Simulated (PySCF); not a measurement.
Al(F)(Cl)2(OH2) (AlCl₂FH₂O), SMILES O.[F][Al]([Cl])[Cl] (of its parts, which are bonded in the computed structure), neutral, multiplicity 1.

Coordinates come from a B3LYP-D3(BJ)/def2-SVP optimisation. The structure was generated by enumeration; whether it is a known compound was not checked.

Two levels are set side by side: TDA-PBE/def2-SVPD (PySCF) and TDA-CAM-B3LYP/def2-SVPD (PySCF). Vertical, same geometry. The lowest singlet is HOMO→LUMO 100 % with PBE and HOMO→LUMO 85 % with the other functional; states are paired by order. Differences are taken from unrounded values.

| quantity | TDA-CAM-B3LYP |
|---|---|
| lowest singlet excitation (eV) | 7.15 |
| lowest triplet excitation (TDA) (eV) | 6.99 |
| first bright state (f over 0.05) (eV) | 7.68 |
| its oscillator strength | 0.07 |

Task: What does TDA-PBE give, and how far is it from TDA-CAM-B3LYP? (Estimate from the structure and the level; the computed values follow.)

Result: 
```
quantity                               TDA-PBE  TDA-PBE minus TDA-CAM-B3LYP
-------------------------------------  -------  ---------------------------
lowest singlet excitation (eV)            5.57                        -1.58
lowest triplet excitation (TDA) (eV)      5.52                        -1.47
first bright state (f over 0.05) (eV)     6.21                        -1.47
its oscillator strength                   0.08                         0.00
```

A lower first singlet is the usual sign of a functional without exact exchange. Differences between two approximate levels are no errors against the true value.

Rough cost on one machine, each run with all the roots and properties that it gave: TDA-CAM-B3LYP against TDA-PBE about 5 times.
